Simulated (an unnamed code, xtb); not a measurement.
One start, two levels: H6S2Si2 (intended: SMILES [SiH3]S[SiH2]S), every atom displaced at random, sigma 0.45 A.

```xyz
10

Si    -0.1198     1.6157    -0.9816
S      0.9065     0.1073    -1.3989
Si     0.7605    -1.4236     0.6216
S     -1.2260    -2.0027     0.4734
H     -1.8417     1.1106    -0.5326
H      0.0059     1.4987     0.9751
H      0.2494     2.7834    -2.0898
H      0.9872    -0.3236     2.1511
H      2.0802    -2.2658    -0.0254
H     -1.8020    -1.1002     0.8070
```
Charge 0, spin multiplicity 1.

With GFN2-xTB (xtb 6.7.1) the first stationary point (minimum) lies 131.5 kcal/mol below the start; the intended bonds are there; point group C1.

Problem. What does PBE0/def2-TZVP, restricted in the unnamed code give from the same start?

Solution. The same connectivity: the first stationary point (minimum) lies 154.8 kcal/mol below the start; the intended bonds are there; point group C1.
Bonds (Å): Si1–S2 2.138, Si1–H5 1.487, Si1–H6 1.484, Si1–H7 1.482, S2–Si3 2.137, Si3–S4 2.132, Si3–H8 1.485, Si3–H9 1.480, S4–H10 1.344; angles (°): S2–Si1–H5 110.6, S2–Si1–H6 111.3, S2–Si1–H7 106.4, H5–Si1–H6 108.7, H5–Si1–H7 109.7, H6–Si1–H7 110.1, Si1–S2–Si3 97.6, S2–Si3–S4 115.1, S2–Si3–H8 108.1, S2–Si3–H9 107.4, S4–Si3–H8 110.2, S4–Si3–H9 104.5, H8–Si3–H9 111.5, Si3–S4–H10 94.6. PBE0: Another start of this set ends 0.94 kcal/mol lower at this level (same bonds; that end against this one: another conformation, S–Si–S–Si torsions 52° against 91°; C1). Bonds are judged by distance (1.2 times the sum of covalent radii, 1.32 for bridging hydrogen, 1.5 where pieces are held stiffly; atoms across a flat four-ring of two O, N, S or halogen bridges, and doubly bridged s-block atoms, are not joined).
